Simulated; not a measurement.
Reaction (formal exchange of groups at the Se–C bond): `O=C(O)[SeH]` + `O[SiH]1CN1` → `O[Si]1([SeH])CN1` + `O=CO`

Calculated with an electronic-structure code (gas phase, PBE0-D4/def2-TZVP geometries, no zero-point term in ΔE). CBS: MP2 limit from def2 TZ/QZ plus the TZ coupled-cluster correction, frozen cores. This one scheme is used for every species. DFT in def2-TZVPP. B3LYP here is the variant with VWN-RPA as its local correlation; programs differ in this. For Se outer-core shells are correlated without core-valence functions, which leaves a few kJ/mol of doubt a bond. Scalar relativity is left out up to krypton. One conformer a species, not always the lowest.

```
    level  ΔE (kcal/mol)
r2SCAN-D4          -18.5
 B3LYP-D4          -19.0
```

(1) What does CCSD(T)/CBS give? (Estimate.)

Largest T1 diagnostic among the species: 0.016.

## Answers

(1) Computed: -20.6 kcal/mol. The listed levels differ from it by 2.1, 1.6 kcal/mol.

From PBE to PBE0 (25 % exact exchange), in def2-TZVPP and without D4, ΔE moves by −1.7 kcal/mol. The D4 term adds −1.0 kcal/mol with B3LYP and −0.6 kcal/mol with PBE0; it sums over pairs of atoms, weighted by their polarisabilities, and B3LYP, whose exchange is more repulsive, gets the larger term.

CCSD(T)/CBS has its own doubt, a few kJ/mol and more with outer-core shells, so smaller differences from it don't rank the levels.

Wall-clock times of runs on species here (5 to 10 atoms): PBE0-D4/def2-TZVPP single point (4 runs), 1.6 to 4.2 s each on 2 to 4 threads; PBE0-D4/def2-TZVP vibrational analysis (3 runs), 51 to 97 s each on 2 threads. They ran on various AMD EPYC, Arm Neoverse and Intel Xeon processors. The hosts were shared, so the times are rough. The program was a development build.
